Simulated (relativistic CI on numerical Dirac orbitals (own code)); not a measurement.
## Sensitivity of the levels of Db70+ to α and to the nuclear radius

These numbers are calculated, not measured: Dirac-Coulomb-Breit CI, separate exchange-only KLI orbitals for each configuration, derivatives by finite differences, unscaled Slater integrals, QED left out (own radial code, finite nucleus).

CI space (outside the closed core [Ar] 3d10): 4s2 4p5, 4s2 4p4 4d, 4s 4p6, 4s2 4p3 4d2, 4s2 4p4 4f, 4s 4p5 4d, 4s2 4p3 4f2, 4s 4p5 4f. Levels of other configurations are missing.

With x = (α/α₀)² − 1 an excitation energy changes as ω = ω₀ + qx; K = 2q/ω₀ is the relative enhancement. Terms are leading LS components, so labels can repeat. The field-shift factor is F = δν/δ⟨r²⟩ for the transition from the lowest level.

Lowest level 4s2 4p5 2P°_3/2.

```tsv
Level	ω₀ (cm⁻¹)	q (cm⁻¹)	F (GHz/fm²)
4s2 4p4 4d 2D_3/2	2190909	174800	251
4s2 4p4 4d 4D_5/2	2238987	185100	251
4s2 4p4 4d 4P_1/2	2244875	184800	216
4s2 4p4 4d 2F_7/2	2253033	173100	245
4s2 4p4 4d 2D_3/2	2376289	184700	255
4s2 4p4 4d 2F_7/2	3171956	1.197e+06	416
4s2 4p4 4d 4F_9/2	3182021	1.196e+06	412
4s2 4p4 4d 2P_1/2	3255377	1.218e+06	289
4s2 4p4 4d 2D_5/2	3365722	1.203e+06	433
4s2 4p4 4d 2P_3/2	3449695	1.219e+06	417
4s2 4p4 4d 2D_5/2	3495720	1.224e+06	397
4s2 4p3 4d2 4F°_3/2	4414021	381700	443
4s2 4p3 4d2 2F°_5/2	4465453	391100	423
4s2 4p3 4d2 4D°_1/2	4466622	394200	385
4s2 4p3 4d2 2G°_7/2	4470996	382100	458
4s2 4p3 4d2 2P°_3/2	4593952	399900	443
4s2 4p5 2P°_1/2	5143150	8.107e+06	-9680
4s2 4p3 4d2 4G°_9/2	5380990	1.396e+06	625
4s2 4p3 4d2 2F°_7/2	5402117	1.399e+06	608
4s2 4p3 4d2 4D°_5/2	5461006	1.407e+06	617
4s2 4p3 4d2 2F°_5/2	5475136	1.393e+06	580
4s2 4p3 4d2 4P°_1/2	5478390	1.426e+06	527
4s2 4p3 4d2 4D°_3/2	5479573	1.415e+06	534
```

At this charge energies of transitions that change n are usually good to better than 1 %, and those within a shell (Δn = 0) to a few per cent.

Which transition from the lowest level has the largest |K|?

4s2 4p5 2P°_1/2 at 5143150 cm⁻¹, K = 3.15.
